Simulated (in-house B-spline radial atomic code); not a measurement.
RPA and G0W0 for Ds⁴⁺, [Rn] 5f14 6d5 7s1, highest spin, as one setting changes: the highest l of the empty states. Start: Hartree-Fock. A dash marks a level of low quasi-particle weight. Computed with a B-spline radial code for spherical atoms: all electrons, scalar-relativistic (spin-free one-electron X2C), finite nucleus, each spin shell either full or empty, empty states to the listed l with an (l + 1/2)⁻⁴ tail; G0W0 by contour deformation at full frequency.

The configuration is carried over from the isoelectronic series.

Without the two-electron picture change, the correlation of inner shells comes somewhat too large for so heavy an element.

RPA overbinds a lone outer s electron by self-correlation, and G0W0 tends to as well.

```tsv
highest l of the empty states	RPA summed (Eh)	RPA extrapolated (Eh)	G0W0 level (eV)
5	-8.1372	-9.8908	7s up -53.48
6	?	?	?
7	?	?	?
8	-9.3737	-9.8767	7s up -53.48
9	-9.5005	-9.8431	7s up -53.48
10	-9.5796	-9.8193	7s up -53.48
11	-9.6302	-9.8003	7s up -53.48
```

Task: What belongs in the row for 7?

Result: RPA summed (Eh): -9.1616; RPA extrapolated (Eh): -9.9036; G0W0 level (eV): 7s up -53.49.

Task: What belongs in the row for 6?

Result: RPA summed (Eh): -8.7987; RPA extrapolated (Eh): -9.9346; G0W0 level (eV): 7s up -53.49.

Time and hardware: 7 timed runs behind this took 6.3 to 12 s of wall time each (median 8.9 s), on one thread (processor not recorded).
